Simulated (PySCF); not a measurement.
Field gradients from PBE0/pcSseg-1 densities (PySCF, non-relativistic) at GFN2-xTB geometries, isolated species, one conformer each; χzz is the principal value of largest magnitude, with Q(14N) = 0.02044 b, Q(17O) = −0.0256 b, Q(35Cl) = −0.0817 b. Where η is near 1, a small change in the tensor can flip the sign of χzz. GFN2-xTB bond lengths can be off by several hundredths of an ångström, more for odd bonds, and the gradients follow them. A larger basis could move these couplings by a tenth or more.

These 14N couplings (χzz in MHz, η) are listed in rising order: (-6.189, 0.87); (-5.426, 0.04); (-4.964, 0.85); (-4.573, 0.27); (-2.852, 0.03). Assign them to: N6 (pyridine-type nitrogen) in `[CH3:1][C:2](=[O:3])[c:4]1[cH:5][n:6][n:7][n:8]1[SiH:9]([CH3:10])[CH3:11]`; N4 (imine nitrogen) in `[H]/[N:4]=[C:3](/[CH:2]=[CH2:1])[c:5]1[cH:6][cH:7][cH:8][cH:9][n:10]1`; N7 (pyridine-type nitrogen) in `[O:1]=[S:2](=[O:3])([c:4]1[n:5][cH:6][n:7][o:8]1)[C:9]([F:10])([F:11])[F:12]`; N2 (C=N nitrogen) in `[CH2:1]=[N:2][Si@H:3]([OH:4])[N:5]([CH3:6])[CH3:7]`; N6 (nitrogen bridging silicon atoms) in `[N:1]#[C:2][C@H:3]1[CH2:4][Si@@H:5]([N:6]([SiH3:7])[SiH3:8])[CH2:9]1`.

-6.189 MHz, η 0.87: N7 (pyridine-type nitrogen) in `[O:1]=[S:2](=[O:3])([c:4]1[n:5][cH:6][n:7][o:8]1)[C:9]([F:10])([F:11])[F:12]`; -5.426 MHz, η 0.04: N6 (pyridine-type nitrogen) in `[CH3:1][C:2](=[O:3])[c:4]1[cH:5][n:6][n:7][n:8]1[SiH:9]([CH3:10])[CH3:11]`; -4.964 MHz, η 0.85: N2 (C=N nitrogen) in `[CH2:1]=[N:2][Si@H:3]([OH:4])[N:5]([CH3:6])[CH3:7]`; -4.573 MHz, η 0.27: N4 (imine nitrogen) in `[H]/[N:4]=[C:3](/[CH:2]=[CH2:1])[c:5]1[cH:6][cH:7][cH:8][cH:9][n:10]1`; -2.852 MHz, η 0.03: N6 (nitrogen bridging silicon atoms) in `[N:1]#[C:2][C@H:3]1[CH2:4][Si@@H:5]([N:6]([SiH3:7])[SiH3:8])[CH2:9]1`.

These 17O couplings (χzz in MHz, η) are listed in rising order: (-12.45, 0.96); (-10.40, 0.41); (-8.859, 0.40); (-7.427, 0.04); (8.366, 0.14); (11.19, 0.33). Assign them to: the silyl ether oxygen of `CC1=C[SiH2]O[C@H]1CCCl`; the ether oxygen of `CC#C[Si@@H](Cl)[C@H](C)OC`; the carbonyl oxygen of `CC/C(C(=O)Cl)=C(\C)[SiH3]`; the silanol oxygen of `C=N[Si@H](O)N(C)C`; the ketone oxygen of `CC(=O)c1cnnn1[SiH](C)C`; O1 (sulfonyl oxygen) in `[O:1]=[S:2](=[O:3])([c:4]1[n:5][cH:6][n:7][o:8]1)[C:9]([F:10])([F:11])[F:12]`.

-12.45 MHz, η 0.96: the ether oxygen of `CC#C[Si@@H](Cl)[C@H](C)OC`; -10.40 MHz, η 0.41: the silyl ether oxygen of `CC1=C[SiH2]O[C@H]1CCCl`; -8.859 MHz, η 0.40: the silanol oxygen of `C=N[Si@H](O)N(C)C`; -7.427 MHz, η 0.04: O1 (sulfonyl oxygen) in `[O:1]=[S:2](=[O:3])([c:4]1[n:5][cH:6][n:7][o:8]1)[C:9]([F:10])([F:11])[F:12]`; 8.366 MHz, η 0.14: the carbonyl oxygen of `CC/C(C(=O)Cl)=C(\C)[SiH3]`; 11.19 MHz, η 0.33: the ketone oxygen of `CC(=O)c1cnnn1[SiH](C)C`.

These 35Cl couplings (χzz in MHz, η) are listed in rising order: (-76.15, 0.03); (-64.14, 0.31); (-40.76, 0.04). Assign them to: the silicon-bound chlorine of `CCCOC1=C([SiH2]Cl)C1`; the chlorine bonded to C of `CC/C(C(=O)Cl)=C(\C)[SiH3]`; the alkyl chlorine of `CC[C@](C)(CCl)C(F)(F)F`.

-76.15 MHz, η 0.03: the alkyl chlorine of `CC[C@](C)(CCl)C(F)(F)F`; -64.14 MHz, η 0.31: the chlorine bonded to C of `CC/C(C(=O)Cl)=C(\C)[SiH3]`; -40.76 MHz, η 0.04: the silicon-bound chlorine of `CCCOC1=C([SiH2]Cl)C1`.

All sites together:

| nucleus | site | Vzz (au) | η | χzz (MHz) |
| --- | --- | --- | --- | --- |
| 14N | N6 (pyridine-type nitrogen) in [CH3:1][C:2](=[O:3])[c:4]1[cH:5][n:6][n:7][n:8]1[SiH:9]([CH3:10])[CH3:11] | -1.130 | 0.04 | -5.426 |
| 14N | N4 (imine nitrogen) in [H]/[N:4]=[C:3](/[CH:2]=[CH2:1])[c:5]1[cH:6][cH:7][cH:8][cH:9][n:10]1 | -0.952 | 0.27 | -4.573 |
| 14N | N7 (pyridine-type nitrogen) in [O:1]=[S:2](=[O:3])([c:4]1[n:5][cH:6][n:7][o:8]1)[C:9]([F:10])([F:11])[F:12] | -1.289 | 0.87 | -6.189 |
| 14N | N2 (C=N nitrogen) in [CH2:1]=[N:2][Si@H:3]([OH:4])[N:5]([CH3:6])[CH3:7] | -1.034 | 0.85 | -4.964 |
| 14N | N6 (nitrogen bridging silicon atoms) in [N:1]#[C:2][C@H:3]1[CH2:4][Si@@H:5]([N:6]([SiH3:7])[SiH3:8])[CH2:9]1 | -0.594 | 0.03 | -2.852 |
| 17O | the silyl ether oxygen of CC1=C[SiH2]O[C@H]1CCCl | 1.728 | 0.41 | -10.40 |
| 17O | the ether oxygen of CC#C[Si@@H](Cl)[C@H](C)OC | 2.070 | 0.96 | -12.45 |
| 17O | the carbonyl oxygen of CC/C(C(=O)Cl)=C(\C)[SiH3] | -1.391 | 0.14 | 8.366 |
| 17O | the silanol oxygen of C=N[Si@H](O)N(C)C | 1.473 | 0.40 | -8.859 |
| 17O | the ketone oxygen of CC(=O)c1cnnn1[SiH](C)C | -1.860 | 0.33 | 11.19 |
| 17O | O1 (sulfonyl oxygen) in [O:1]=[S:2](=[O:3])([c:4]1[n:5][cH:6][n:7][o:8]1)[C:9]([F:10])([F:11])[F:12] | 1.235 | 0.04 | -7.427 |
| 35Cl | the silicon-bound chlorine of CCCOC1=C([SiH2]Cl)C1 | 2.123 | 0.04 | -40.76 |
| 35Cl | the chlorine bonded to C of CC/C(C(=O)Cl)=C(\C)[SiH3] | 3.341 | 0.31 | -64.14 |
| 35Cl | the alkyl chlorine of CC[C@](C)(CCl)C(F)(F)F | 3.967 | 0.03 | -76.15 |

Time and hardware: 10 timed runs behind this (PBE0/pcSseg-1 NMR shielding; inputs of 13 to 22 atoms) took 32 s to 2 min of wall time each (median 47 s), on one thread of Arm Neoverse N1 or Arm Neoverse V1 (where recorded). Some hosts were shared, so the times are rough.
